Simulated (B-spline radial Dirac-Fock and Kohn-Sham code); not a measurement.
ΔSCF core binding energies without Breit or QED terms, calculated with a radial atomic solver.

A sound run for Pu⁷⁺ in the configuration [Xe] 4f14 5d10 5f3 6s2 6p4: The ground state converged in 10 iterations, with total energy -29645.18126 Ha, virial ratio 1.80873 and highest orbital energy -96.30 eV. ΔSCF binding energies: K (1s) 122679.1 eV, L3 (2p3/2) 18222.9 eV, M5 (3d5/2) 3889.9 eV.

A second run, with one unsound setting: The ground state converged in 10 iterations, with total energy -29644.94651 Ha, virial ratio 1.80873 and highest orbital energy -96.34 eV. ΔSCF binding energies: K (1s) 122679.2 eV, L3 (2p3/2) 18223.1 eV, M5 (3d5/2) 3890.2 eV.

```
iter   energy (Ha)        error
   1   -29627.95141325  3.95e+00
   2   -29642.04395315  5.08e-01
   3   -29644.69959787  1.43e-01
   4   -29644.91850433  5.28e-02
   5   -29644.94348389  1.75e-02
   6   -29644.94628076  4.29e-03
   7   -29644.94650606  3.54e-04
   8   -29644.94650740  7.65e-05
   9   -29644.94650744  1.80e-06
  10   -29644.94650744  2.94e-07
```

Question: Which fault fits the second run best?
A. unbound anion
B. spline order too low
C. overfilled shell
D. damping too heavy

Answer: B. The input had order = 4: order is too low for an accurate radial basis.
